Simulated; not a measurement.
Reactions of `N=C(N)[SeH]`.

Computed with an electronic-structure code on PBE0-D4/def2-TZVP structures; ΔE is electronic, products minus reactants. CCSD(T)/CBS is the MP2 limit (def2-TZVPP, def2-QZVPP) plus CCSD(T) − MP2 in def2-TZVPP, frozen cores. This one scheme is used for every species. Functionals use def2-TZVPP. Elements past krypton have def2 core potentials. For Se, Te outer-core shells are correlated without core-valence functions, which leaves a few kJ/mol of doubt a bond. Scalar relativity is left out up to krypton. Each species was taken in one conformer, which may not be the lowest. Close contacts that the SMILES don't draw, and that count in the energies: Se···Al 2.72 Å in `[OH][AlH][CH2][SeH]`.

```
                                                                 reaction  CCSD(T)/CBS(def2) (kJ/mol)
`N=C(N)[SeH]` + `N[SiH2][AlH][TeH]` → `N[SiH2][AlH][SeH]` + `N=C(N)[TeH]`                          -9
                          `N=C(N)[SeH]` + SiH₄ → `N=C([SiH3])[SeH]` + NH₃                          -5
    `N=C(N)[SeH]` + `[OH][AlH][CH2]F` → `[OH][AlH][CH2][SeH]` + `N=C(N)F`                         -82
                         `N=C(N)[SeH]` + silanol → `N=C(N)O[SiH3]` + H₂Se                           ?
```

Q: Fill in the missing values. (An estimate is asked.)

A: The calculation gave: `N=C(N)[SeH]` + silanol → `N=C(N)O[SiH3]` + H₂Se: -2.3 kJ/mol.

Largest T1 diagnostic: 0.014, for `N=C(N)[TeH]`.

Wall-clock times of runs on species here (3 to 11 atoms): PBE0-D4/def2-TZVPP single point (13 runs), 0.45 to 4.2 s each; PBE0-D4/def2-TZVP vibrational analysis (10 runs), 4.5 s to 2.5 min each. They ran on 2 to 4 threads of various AMD EPYC, Arm Neoverse and Intel Xeon processors (where recorded). Some hosts were shared, and the program was a development build.
